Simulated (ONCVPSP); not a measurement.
## Logarithmic derivatives: Mg (Z = 12), ONCV

| Item | Value |
| --- | --- |
| Element | magnesium (Mg) |
| Generator | ONCVPSP 4.0.1 |
| Type | optimised norm-conserving Vanderbilt (ONCV) |
| Functional | PBE |
| Relativity | scalar-relativistic |
| Frozen core | [Ne] |
| Valence charge | 2 |
| Reference configuration | 3s2 |
| Partial waves | 3s: rc 2.40 bohr, ncon 4, nbas 7, qcut 3.4 1/bohr, 2 projectors, debl 2.6 Ha; p scattering state at 0.04 Ha: rc 1.85 bohr, ncon 4, nbas 8, qcut 4.2 1/bohr, 2 projectors, debl 0.6 Ha; d scattering state at 0.41 Ha: rc 1.85 bohr, ncon 4, nbas 9, qcut 4.6 1/bohr, local |
| Local potential | the d channel |
| Core correction | Teter function, fcfact 3.75, rcfact 1.25 |

The phase is arctan(r·R′/R) of the radial function R(r), unwrapped; energies in Ha, scanned from -2 to 5 Ha. A pole is an energy at which the radial function vanishes at the test radius. The pseudo phase is shifted by a multiple of π to meet the all-electron one at the reference energy, and phase errors are pseudo minus all-electron; the curves can meet again beyond the range given. Levels narrower than the energy grid can be missing from the lists of poles.

```
channel  radius (bohr)  reference energy (Ha)  poles, all-electron  poles, pseudo  unbroken range about the reference energy with phases within 0.05 rad  phase error 1 Ha above the reference energy (rad)
      s           2.44                  -0.17                 0.95     0.95, 2.87                                                              below 2.7                                             -0.002
      p           1.87                   0.04          -1.65, 2.90    -1.12, 3.12                                                            -0.9 to 3.7                                             +0.001
      d           1.87                   0.41                 2.64           2.83                                                              below 3.2                                             +0.011
```

Note: ghosts flagged at negative energy: p at -31.2 eV; GHOST(+) flagged for s at 78.2 eV. A true bound ghost makes a file unfit for plane-wave use.

Phases in the p channel:

```tsv
E (Ha)	all-electron	pseudo
-1.98	0.949	1.192
-1.62	-1.644	1.116
-1.26	-1.909	0.717
-0.90	-2.042	-1.991
-0.54	-2.210	-2.203
-0.18	-2.501	-2.500
0.18	-3.044	-3.044
0.54	-3.719	-3.719
0.90	-4.144	-4.144
1.26	-4.365	-4.363
1.62	-4.492	-4.489
1.98	-4.576	-4.569
2.34	-4.638	-4.627
2.70	-4.687	-4.671
3.06	-4.731	-4.707
3.42	-4.773	-4.739
3.78	-4.819	-4.768
4.14	-4.873	-4.796
4.50	-4.947	-4.825
4.86	-5.065	-4.856
```

The ONCVPSP run behind this took 2.1 s (wall time) on one thread (processor not recorded).
